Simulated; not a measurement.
cis-HfF2(guanMe)2 (C10H24F2HfN6). The state is a triplet with charge 0. Geometry r2SCAN-D4/def2-SVP, that of the neutral singlet; atoms count from 1.

```xyz
43

Hf   -1.081    0.888    1.239
F    -0.710    1.564    3.027
F    -2.947    1.441    1.167
N     0.446   -0.781    1.275
C     1.770   -0.960    0.729
C    -0.486   -1.740    1.245
N    -0.199   -3.085    1.231
C     0.954   -3.620    1.926
C    -1.048   -4.042    0.554
N    -1.735   -1.239    1.226
C    -2.893   -1.944    1.730
H     1.812   -1.778   -0.016
H     2.535   -1.172    1.501
H     2.082   -0.028    0.226
H     1.387   -2.848    2.574
H     0.639   -4.465    2.567
H     1.737   -3.990    1.237
H    -1.739   -3.518   -0.117
H    -1.636   -4.667    1.253
H    -0.423   -4.716   -0.060
H    -3.602   -1.212    2.146
H    -3.439   -2.500    0.945
H    -2.631   -2.661    2.530
N     0.319    2.402    0.403
C     0.711    3.740    0.789
C     0.161    2.007   -0.874
N     0.817    2.577   -1.940
C     2.147    3.135   -1.812
C     0.195    2.681   -3.244
N    -0.702    0.991   -0.989
C    -0.630    0.020   -2.054
H     0.408    4.497    0.042
H     1.800    3.844    0.951
H     0.227    3.991    1.745
H     2.602    2.799   -0.872
H     2.778    2.772   -2.644
H     2.154    4.241   -1.837
H    -0.871    2.433   -3.166
H     0.662    2.019   -3.997
H     0.275    3.722   -3.609
H    -0.864   -0.980   -1.647
H    -1.358    0.208   -2.866
H     0.377   -0.028   -2.514
```

In the def2 sets Hf takes a core potential; there is no spin–orbit coupling. Single mean-field runs in def2-TZVP are fitted with def2-universal-jkfit. At PBE0-D4/def2-TZVP a singlet of charge 0 lies 4.33 eV below the triplet at the same geometry.

Estimate the Mulliken populations of the heavy atoms from the PBE0/def2-TZVP orbitals of the program.


```json
{"atom": "Hf1", "charge (e)": "1.18", "spin (α − β)": "0.17", "d electrons": "1.68"}
{"atom": "F2", "charge (e)": "-0.46", "spin (α − β)": "0.00", "d electrons": "–"}
{"atom": "F3", "charge (e)": "-0.46", "spin (α − β)": "0.00", "d electrons": "–"}
{"atom": "N4", "charge (e)": "-0.38", "spin (α − β)": "0.01", "d electrons": "–"}
{"atom": "C5", "charge (e)": "-0.30", "spin (α − β)": "0.00", "d electrons": "–"}
{"atom": "C6", "charge (e)": "0.33", "spin (α − β)": "0.02", "d electrons": "–"}
{"atom": "N7", "charge (e)": "-0.09", "spin (α − β)": "0.00", "d electrons": "–"}
{"atom": "C8", "charge (e)": "-0.32", "spin (α − β)": "0.00", "d electrons": "–"}
{"atom": "C9", "charge (e)": "-0.33", "spin (α − β)": "0.00", "d electrons": "–"}
{"atom": "N10", "charge (e)": "-0.40", "spin (α − β)": "0.01", "d electrons": "–"}
{"atom": "C11", "charge (e)": "-0.31", "spin (α − β)": "0.00", "d electrons": "–"}
{"atom": "N24", "charge (e)": "-0.28", "spin (α − β)": "0.49", "d electrons": "–"}
{"atom": "C25", "charge (e)": "-0.32", "spin (α − β)": "-0.02", "d electrons": "–"}
{"atom": "C26", "charge (e)": "0.16", "spin (α − β)": "0.50", "d electrons": "–"}
{"atom": "N27", "charge (e)": "-0.11", "spin (α − β)": "0.04", "d electrons": "–"}
{"atom": "C28", "charge (e)": "-0.31", "spin (α − β)": "-0.01", "d electrons": "–"}
{"atom": "C29", "charge (e)": "-0.31", "spin (α − β)": "0.00", "d electrons": "–"}
{"atom": "N30", "charge (e)": "-0.24", "spin (α − β)": "0.60", "d electrons": "–"}
{"atom": "C31", "charge (e)": "-0.31", "spin (α − β)": "-0.04", "d electrons": "–"}
```
Mulliken values depend strongly on the basis.

Where does the spin sit?

Summed by element: Hf 0.17, F 0.00, N 1.15, C 0.45, H 0.22, of 2 unpaired in all. Largest on single atoms: N30 0.60, C26 0.50, N24 0.49.

And the Mayer bond orders between heavy atoms (over 0.3)?

Hf1–F2 0.95 (1.95 Å); Hf1–F3 0.94 (1.95 Å); Hf1–N4 0.63 (2.26 Å); Hf1–N10 0.63 (2.22 Å); Hf1–N24 0.67 (2.23 Å); Hf1–N30 0.63 (2.26 Å); N4–C5 0.96 (1.44 Å); N4–C6 1.30 (1.34 Å); C6–N7 1.22 (1.38 Å); C6–N10 1.29 (1.35 Å); N7–C8 0.95 (1.45 Å); N7–C9 0.95 (1.45 Å); N10–C11 0.97 (1.45 Å); N24–C25 0.99 (1.45 Å); N24–C26 1.09 (1.35 Å); C26–N27 1.12 (1.38 Å); C26–N30 1.04 (1.34 Å); N27–C28 0.97 (1.45 Å); N27–C29 0.97 (1.45 Å); N30–C31 0.98 (1.44 Å).
